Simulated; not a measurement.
C₄H₁₂B₄⁺, that is nido-2,3-C2B4H8 (Et for H, site b on B) with one electron fewer. Total charge 1; doublet. Geometry PBE-D4/def2-SVP, that of the neutral singlet; atoms count from 1.

Cartesian coordinates in Å:
```
C -1.240 -1.654 1.434
B 0.189 -1.097 1.527
B -1.406 0.032 -0.420
B 0.279 0.121 0.207
B -0.447 -1.439 -0.105
C -2.067 -1.067 0.425
H -1.527 -2.625 1.870
H 1.139 -1.564 2.108
H -1.793 0.503 -1.462
C 1.547 0.848 -0.422
C 1.232 2.112 -1.235
H 2.060 0.105 -1.071
H 2.280 1.084 0.379
H 2.145 2.563 -1.673
H 0.535 1.895 -2.070
H 0.750 2.891 -0.607
H -0.109 -2.299 -0.878
H -2.978 -1.596 0.101
H 0.226 0.221 1.587
H -0.814 0.965 0.304
```

Question: Estimate the Mulliken populations from the PBE0/def2-TZVP orbitals of the program.

Answer: 
| atom | charge (e) | spin (α − β) |
| --- | --- | --- |
| C1 | -0.09 | 0.11 |
| B2 | 0.04 | 0.25 |
| B3 | 0.04 | 0.25 |
| B4 | -0.33 | 0.01 |
| B5 | -0.01 | 0.24 |
| C6 | -0.09 | 0.11 |
| H7 | 0.21 | 0.02 |
| H8 | 0.11 | -0.01 |
| H9 | 0.12 | -0.01 |
| C10 | -0.24 | 0.01 |
| C11 | -0.39 | 0.01 |
| H12 | 0.16 | 0.00 |
| H13 | 0.16 | 0.01 |
| H14 | 0.17 | 0.00 |
| H15 | 0.15 | 0.00 |
| H16 | 0.15 | 0.00 |
| H17 | 0.12 | -0.01 |
| H18 | 0.21 | 0.02 |
| H19 | 0.24 | 0.00 |
| H20 | 0.25 | 0.00 |
Mulliken values depend strongly on the basis.

Question: Where does the spin sit?

Answer: Summed by element: C 0.24, B 0.75, H 0.01, of 1 unpaired in all. Largest on single atoms: B3 0.25, B2 0.25, B5 0.24.

Question: And the Mayer bond orders between heavy atoms (over 0.3)?

Answer: C1–B2 0.90 (1.54 Å); C1–B5 0.56 (1.74 Å); C1–C6 1.37 (1.43 Å); B2–B4 0.53 (1.80 Å); B2–B5 0.43 (1.79 Å); B3–B4 0.55 (1.80 Å); B3–B5 0.43 (1.78 Å); B3–C6 0.89 (1.54 Å); B4–B5 0.59 (1.75 Å); B4–C10 1.08 (1.59 Å); B5–C6 0.56 (1.74 Å); C10–C11 0.96 (1.54 Å).
